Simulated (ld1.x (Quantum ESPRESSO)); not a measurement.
**neptunium: TM semilocal pseudisation with PBEsol, scalar-relativistic reference atom.**

```json
{
  "Element": "neptunium (Np)",
  "Generator": "ld1.x (Quantum ESPRESSO) 7.5",
  "Type": "norm-conserving Troullier–Martins (semilocal form)",
  "Functional": "PBEsol",
  "Relativity": "scalar-relativistic",
  "Frozen core": "[Xe] 4f14 5d10",
  "Valence charge": "15",
  "Reference configuration": "5f3.5 6s2 6p6 6d1.5 7s2 7p0",
  "Partial waves": "6p (bound): rc 2.80 bohr; 6d (bound): rc 3.20 bohr; 5f (bound): rc 1.45 bohr; 6s (bound): rc 1.75 bohr",
  "Local potential": "the s channel",
  "Core correction": "a·sin(br)/r model core inside 1.40 bohr"
}
```

Occupied shells without a wave of their own: 7s. They enter only through the test configuration that unscreens the potential, and ld1.x also counts them in the model core charge.

Task: Estimate the cutoffs (Ry, on a coarse ladder) from which the occupation-weighted sum of valence levels, in a spherical-Bessel basis at the reference potential, stays within 10 and 1 mRy of its value at 400 Ry.

Result: 110 Ry and 140 Ry.

Task: Which valence shell sets the plane-wave cutoff?

Result: 5f: its level needs 120 Ry to come within 1 mRy, against 80 Ry for 6s.

Task: Tests: 5f4 6s2 6p6 6d1 7s2 7p0; 5f4 6s2 6p6 6d1 7s1 7p0; 5f4 6s2 6p6 6d1 7s0 7p0; 5f5 6s2 6p6 6d0 7s2 7p0; 5f4 6s2 6p6 6d0 7s2 7p0; 5f3 6s2 6p6 6d0 7s0 7p0; 5f3 6s2 6p6 6d1 7s2 7p0. Which has the largest error in its energy relative to the reference configuration, and how large is it?

Result: 5f3 6s2 6p6 6d0 7s0 7p0, with -2371 meV (all-electron minus pseudo) on +70.33 eV.

ld1.x takes every shell without a wave as core, so the model core holds the 7s electrons as well and exchange and correlation see them twice. This cancels in the reference configuration, but the file is broken for other ones, and its errors say nothing about a proper core correction.

The run behind this needed 2 s of wall time on one thread (processor not recorded).
